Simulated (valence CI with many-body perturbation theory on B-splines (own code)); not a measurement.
## E1 transitions of Es LXVIII

Level of theory: relativistic CI+MBPT: four valence electrons over a frozen Dirac-Fock core [Ar] 3d10, radial functions for each j: 11 s, 11 p, 9 d, 7 f, 5 g, 2 h, 1 i, with the one-electron correlation potential Σ1 (screened to all orders), the two-electron term Σ2, the three-electron term Σ3, Breit, model QED; selected single and double excitations, second order for the rest (own B-spline code, finite nucleus).

No measured spectrum was set against this ion. As an estimate, large intervals hold to a few tenths of a per cent, small ones and those within an open d or f shell to about a per cent.

Lines 51 to 100 of 246 in falling wavelength, among levels below 12146 × 10³ cm⁻¹, chosen from the strongest by gf and those to the six lowest levels. Wavelengths and rates use the calculated energies. Electric multipoles are in the length gauge, E1 and E2 with the static RPA response of the core. Weak lines are less certain than strong ones. Lines between different terms over intervals too small for the method are left out, as are lines whose strength nearly cancels. The highest levels of a list are the least certain.

Levels are named by their leading jj configuration (3d3/2^4 stands for four electrons in 3d with j = 3/2), which in mixed levels can hold well under half, so a name can repeat and another be missing. Letters in brackets count levels of one name in rising energy.

| λ vac (Å) | Upper | Lower | A (s⁻¹) | S (a.u.) with core polarisation | S without |
| --- | --- | --- | --- | --- | --- |
| 60.80 | (4p1/2^2 4p3/2^2) J=2 | (4s 4p1/2 4p3/2^2) J=2 [a] | 3.70e+10 | 2.05e-02 | 2.15e-02 |
| 55.19 | (4s 4p1/2^2 4d3/2) J=1 | (4s 4p1/2^2 4p3/2) J=1 | 5.45e+10 | 1.36e-02 | 1.42e-02 |
| 54.74 | (4s 4p1/2 4p3/2 4d3/2) J=2 [a] | (4s 4p1/2 4p3/2^2) J=3 | 4.44e+10 | 1.80e-02 | 1.88e-02 |
| 54.38 | (4s^2 4p3/2^2) J=2 | (4s^2 4p1/2 4d3/2) J=2 | 3.41e+07 | 1.35e-05 | 1.44e-05 |
| 53.70 | (4s 4p1/2^2 4d3/2) J=2 | (4s 4p1/2^2 4p3/2) J=1 | 9.75e+09 | 3.73e-03 | 3.91e-03 |
| 53.33 | (4s 4p1/2 4p3/2 4d3/2) J=2 [b] | (4s 4p1/2 4p3/2^2) J=2 [b] | 4.86e+10 | 1.82e-02 | 1.90e-02 |
| 52.10 | (4s^2 4p1/2 4d3/2) J=2 | (4s^2 4p1/2 4p3/2) J=2 | 4.74e+10 | 1.66e-02 | 1.73e-02 |
| 50.78 | (4s^2 4p1/2 4d3/2) J=2 | (4s^2 4p1/2 4p3/2) J=1 | 3.21e+09 | 1.04e-03 | 1.08e-03 |
| 50.38 | (4s 4p1/2^2 4d3/2) J=1 | (4s 4p1/2^2 4p3/2) J=2 | 1.61e+10 | 3.06e-03 | 3.19e-03 |
| 49.14 | (4s 4p1/2^2 4d3/2) J=2 | (4s 4p1/2^2 4p3/2) J=2 | 6.06e+10 | 1.77e-02 | 1.85e-02 |
| 46.35 | (4s^2 4p1/2 4d3/2) J=1 | (4s^2 4p1/2 4p3/2) J=2 | 1.76e+07 | 2.60e-06 | 3.32e-06 |
| 45.30 | (4s^2 4p1/2 4d3/2) J=1 | (4s^2 4p1/2 4p3/2) J=1 | 3.56e+10 | 4.90e-03 | 5.10e-03 |
| 45.17 | (4s 4p1/2^2 4d5/2) J=3 | (4s^2 4p1/2 4d3/2) J=2 | 2.09e+08 | 6.65e-05 | 6.91e-05 |
| 44.04 | (4s^2 4p3/2^2) J=2 | (4s 4p1/2^2 4p3/2) J=1 | 4.29e+08 | 9.03e-05 | 9.47e-05 |
| 43.24 | (4s 4p1/2^2 4d5/2) J=2 | (4s^2 4p1/2 4d3/2) J=2 | 1.87e+09 | 3.72e-04 | 3.91e-04 |
| 42.66 | (4s 4p1/2^2 4f7/2) J=3 | (4s 4p1/2^2 4d5/2) J=2 | 4.39e+11 | 1.18e-01 | 1.22e-01 |
| 42.22 | (4s^2 4p1/2 4f7/2) J=3 | (4s^2 4p1/2 4d5/2) J=3 | 4.35e+10 | 1.13e-02 | 1.18e-02 |
| 42.15 | (4s^2 4p1/2 4f7/2) J=4 | (4s^2 4p1/2 4d5/2) J=3 | 4.46e+11 | 1.48e-01 | 1.54e-01 |
| 41.98 | (4s^2 4p3/2^2) J=0 | (4s 4p1/2^2 4p3/2) J=1 | 1.32e+09 | 4.84e-05 | 5.06e-05 |
| 41.97 | (4s^2 4p1/2 4f7/2) J=3 | (4s^2 4p1/2 4d5/2) J=2 | 5.34e+11 | 1.36e-01 | 1.42e-01 |
| 41.71 | (4s 4p1/2^2 4f7/2) J=4 | (4s 4p1/2^2 4d5/2) J=3 | 4.10e+11 | 1.32e-01 | 1.37e-01 |
| 40.93 | (4s^2 4p3/2^2) J=2 | (4s 4p1/2^2 4p3/2) J=2 | 1.06e+09 | 1.79e-04 | 1.87e-04 |
| 38.31 | (4s 4p1/2 4p3/2 4d5/2) J=1 [a] | (4s 4p1/2 4p3/2^2) J=1 [b] | 1.86e+11 | 1.55e-02 | 1.62e-02 |
| 37.83 | (4s 4p1/2 4p3/2 4d5/2) J=2 [b] | (4s 4p1/2 4p3/2^2) J=2 [b] | 1.73e+11 | 2.31e-02 | 2.41e-02 |
| 37.34 | (4s 4p1/2 4p3/2 4d5/2) J=2 [c] | (4s 4p1/2 4p3/2^2) J=2 [b] | 1.96e+11 | 2.51e-02 | 2.62e-02 |
| 36.78 | (4s 4p1/2 4p3/2 4d5/2) J=1 [b] | (4s 4p1/2 4p3/2^2) J=1 [b] | 2.26e+11 | 1.66e-02 | 1.73e-02 |
| 36.51 | (4s 4p1/2 4p3/2 4d5/2) J=1 [b] | (4s 4p1/2 4p3/2^2) J=2 [b] | 1.79e+11 | 1.29e-02 | 1.35e-02 |
| 36.48 | (4s 4p1/2 4p3/2 4d5/2) J=1 [a] | (4s 4p1/2 4p3/2^2) J=0 | 3.59e+11 | 2.58e-02 | 2.69e-02 |
| 36.44 | (4s 4p1/2 4p3/2 4d5/2) J=3 [a] | (4s 4p1/2 4p3/2^2) J=3 | 1.07e+11 | 1.79e-02 | 1.86e-02 |
| 36.43 | (4s 4p1/2^2 4d5/2) J=2 | (4s 4p1/2^2 4p3/2) J=1 | 8.68e+11 | 1.04e-01 | 1.08e-01 |
| 36.15 | (4s^2 4p3/2 4d5/2) J=2 | (4s^2 4p3/2^2) J=2 | 7.74e+11 | 9.02e-02 | 9.40e-02 |
| 35.90 | (4s^2 4p1/2 4d5/2) J=2 | (4s^2 4p1/2 4p3/2) J=2 | 1.56e+11 | 1.78e-02 | 1.86e-02 |
| 35.82 | (4s 4p1/2 4p3/2 4d5/2) J=1 [c] | (4s 4p1/2 4p3/2^2) J=1 [b] | 1.95e+11 | 1.33e-02 | 1.39e-02 |
| 35.81 | (4s 4p1/2 4p3/2 4d5/2) J=2 [a] | (4s 4p1/2 4p3/2^2) J=2 [a] | 7.51e+11 | 8.51e-02 | 8.87e-02 |
| 35.76 | (4s 4p1/2 4p3/2 4d5/2) J=3 [b] | (4s 4p1/2 4p3/2^2) J=3 | 7.05e+11 | 1.11e-01 | 1.16e-01 |
| 35.73 | (4s 4p1/2 4p3/2 4d5/2) J=0 | (4s 4p1/2 4p3/2^2) J=1 [b] | 1.08e+12 | 2.42e-02 | 2.53e-02 |
| 35.71 | (4s^2 4p1/2 4d5/2) J=3 | (4s^2 4p1/2 4p3/2) J=2 | 1.02e+12 | 1.60e-01 | 1.67e-01 |
| 35.61 | (4s 4p1/2 4p3/2 4d5/2) J=2 [d] | (4s 4p1/2 4p3/2^2) J=1 [b] | 1.86e+11 | 2.07e-02 | 2.16e-02 |
| 35.59 | (4s^2 4p1/2 4f5/2) J=2 | (4s^2 4p1/2 4d3/2) J=1 | 5.78e+11 | 6.43e-02 | 6.70e-02 |
| 35.48 | (4s 4p1/2^2 4d5/2) J=3 | (4s 4p1/2^2 4p3/2) J=2 | 9.72e+11 | 1.50e-01 | 1.56e-01 |
| 35.45 | (4s 4p1/2 4p3/2 4d5/2) J=2 [b] | (4s 4p1/2 4p3/2^2) J=3 | 1.26e+11 | 1.39e-02 | 1.45e-02 |
| 35.42 | (4s 4p1/2 4p3/2 4d5/2) J=1 [c] | (4s 4p1/2 4p3/2^2) J=1 [a] | 1.07e+12 | 7.07e-02 | 7.38e-02 |
| 35.37 | (4s 4p1/2 4p3/2 4d5/2) J=4 [b] | (4s 4p1/2 4p3/2^2) J=3 | 6.84e+11 | 1.35e-01 | 1.40e-01 |
| 35.36 | (4s 4p1/2 4p3/2 4d5/2) J=2 [d] | (4s 4p1/2 4p3/2^2) J=2 [b] | 2.25e+11 | 2.46e-02 | 2.56e-02 |
| 35.34 | (4s 4p1/2 4p3/2 4d5/2) J=0 | (4s 4p1/2 4p3/2^2) J=1 [a] | 4.96e+11 | 1.08e-02 | 1.13e-02 |
| 35.27 | (4s^2 4p3/2 4d5/2) J=1 | (4s^2 4p3/2^2) J=0 | 1.28e+12 | 8.29e-02 | 8.64e-02 |
| 35.26 | (4s^2 4p1/2 4d5/2) J=2 | (4s^2 4p1/2 4p3/2) J=1 | 1.14e+12 | 1.24e-01 | 1.29e-01 |
| 35.22 | (4s 4p1/2 4p3/2 4d5/2) J=2 [d] | (4s 4p1/2 4p3/2^2) J=1 [a] | 7.15e+11 | 7.71e-02 | 8.03e-02 |
| 35.19 | (4s 4p1/2 4p3/2 4d5/2) J=3 [d] | (4s 4p1/2 4p3/2^2) J=2 [b] | 1.74e+12 | 2.61e-01 | 2.72e-01 |
| 35.16 | (4s 4p1/2 4p3/2 4d5/2) J=2 [e] | (4s 4p1/2 4p3/2^2) J=1 [b] | 1.39e+12 | 1.49e-01 | 1.55e-01 |

The calculation behind this needed 3.4 min of wall time on one thread of Arm Neoverse V1. The host was shared, so the time is rough.
